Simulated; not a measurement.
Calculated with an electronic-structure code (gas phase, PBE0-D4/def2-TZVP geometries, no zero-point term in ΔE). CBS: MP2 limit from def2 TZ/QZ plus the TZ coupled-cluster correction, frozen cores. This one scheme is used for every species. def2 core potentials past Kr. For I outer-core shells are correlated without core-valence functions, which leaves a few kJ/mol of doubt a bond. One conformer a species, not always the lowest.

Consider the ligand exchange at the Si–O bond: `N[Si]1(O)CO1` + HI → `N[Si]1(I)CO1` + H₂O.

```json
{"species": "`N[Si]1(O)CO1`", "CCSD/def2-SVP energy (Eh)": "-534.45747"}
{"species": "HI", "CCSD/def2-SVP energy (Eh)": "-297.37335"}
{"species": "`N[Si]1(I)CO1`", "CCSD/def2-SVP energy (Eh)": "-755.64622"}
{"species": "H₂O", "CCSD/def2-SVP energy (Eh)": "-76.17170"}
```

Question: Work out ΔE.

Answer: ΔE = (-755.64622) + (-76.17170) − (-534.45747) − (-297.37335) = 0.01290 Eh = +33.9 kJ/mol. CCSD(T)/CBS gives +17.7 kJ/mol.

Question: What do rigid-rotor, harmonic-oscillator terms from PBE0-D4/def2-TZVP frequencies (298.15 K, 1 bar) make of the CCSD(T)/CBS value? (An estimate is asked.)

Answer: Computed: ΔZPE = +7.2 kJ/mol, ΔH = +26.5 kJ/mol, ΔS = 7 J/(mol·K), ΔG = +24.6 kJ/mol.

Largest T1 diagnostic among the species: 0.012.

In def2-TZVPP, CCSD(T) changes the Hartree–Fock value by −15.1 kJ/mol (the triples alone add −4.0 kJ/mol) and MP2 changes it by −25.4 kJ/mol. The D4 term adds −7.2 kJ/mol with B3LYP and −4.0 kJ/mol with PBE0; it sums over pairs of atoms, weighted by their polarisabilities, and B3LYP, whose exchange is more repulsive, gets the larger term.

B3LYP here is the variant with VWN-RPA as its local correlation; programs differ in this.

Wall times of runs on species here (2 to 10 atoms): PBE0-D4/def2-TZVPP single point (4 runs), 0.2 to 3 s each; CCSD(T)/def2-SVP single point (4 runs), 0.15 to 7 s each; PBE0-D4/def2-TZVP relaxation (4 runs), 0.8 to 56 s each; CCSD(T)/def2-TZVPP single point (4 runs), 0.3 s to 2.5 min each; PBE0-D4/def2-TZVP vibrational analysis (4 runs), 0.8 s to 2.6 min each. They ran on 2 to 4 threads of Intel Xeon Platinum 8375C or Intel Xeon Platinum 8488C (where recorded). Some hosts were shared, and the program was a development build.
